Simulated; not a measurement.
`C=CCS[SiH3]` + `C#CCO` → `C#CCOC=C` + `CS[SiH3]`  (substitution at a C–C bond)

Calculated with an electronic-structure code (gas phase, PBE0-D4/def2-TZVP geometries, no zero-point term in ΔE). CCSD(T)/CBS is the MP2 limit (def2-TZVPP, def2-QZVPP) plus CCSD(T) − MP2 in def2-TZVPP, frozen cores. This one scheme is used for every species. DFT in def2-TZVPP. B3LYP here is the variant with VWN-RPA as its local correlation; programs differ in this. Each species was taken in one conformer, which may not be the lowest.

```csv
level,ΔE (kJ/mol)
LDA (SPW92),10.7
PBE0-D4,20.7
B3LYP-D4,18.7
BLYP,9.2
r2SCANh,15.6
HF/def2-SVP,13.8
MP2/def2-SVP,22.1
SCS-MP2/def2-QZVPP,26.1
```

(1) What does CCSD(T)/CBS give? (An estimate is asked.)

Largest T1 diagnostic among the species: 0.013.

## Answers

(1) The program gave: +26.2 kJ/mol. The listed levels differ from it by -15.5, -5.5, -7.5, -17.0, -10.6, -12.4, -4.1, -0.1 kJ/mol.

From r2SCAN to r2SCAN0 (25 % exact exchange), in def2-TZVPP and without D4, ΔE moves by +3.1 kJ/mol. Leaving LDA and LC-ωPBE aside and taking each functional with its dispersion term where it has one, the values, not all of them listed here, spread over 7.0 kJ/mol, from B97M-V to PBE-QIDH. The D4 term adds +6.5 kJ/mol with B3LYP and +3.7 kJ/mol with PBE0; it sums over pairs of atoms, weighted by their polarisabilities, and B3LYP, whose exchange is more repulsive, gets the larger term.

CCSD(T)/CBS has its own doubt, a few kJ/mol and more with outer-core shells, so smaller differences from it don't rank the levels.

Wall-clock times of runs on species here (8 to 13 atoms): LC-wPBE/def2-TZVPP single point (3 runs), 1.1 to 2.8 s each; B3LYP-D4/def2-TZVPP single point (4 runs), 1.5 to 6 s each; PBE0-D4/def2-TZVP relaxation (4 runs), 6.5 to 43 s each; CCSD(T)/def2-TZVPP single point (4 runs), 16 s to 3.6 min each. They ran on 4 threads of Arm Neoverse V1 or Arm Neoverse V2 (where recorded). Some hosts were shared, so the times are rough. The program was a development build.
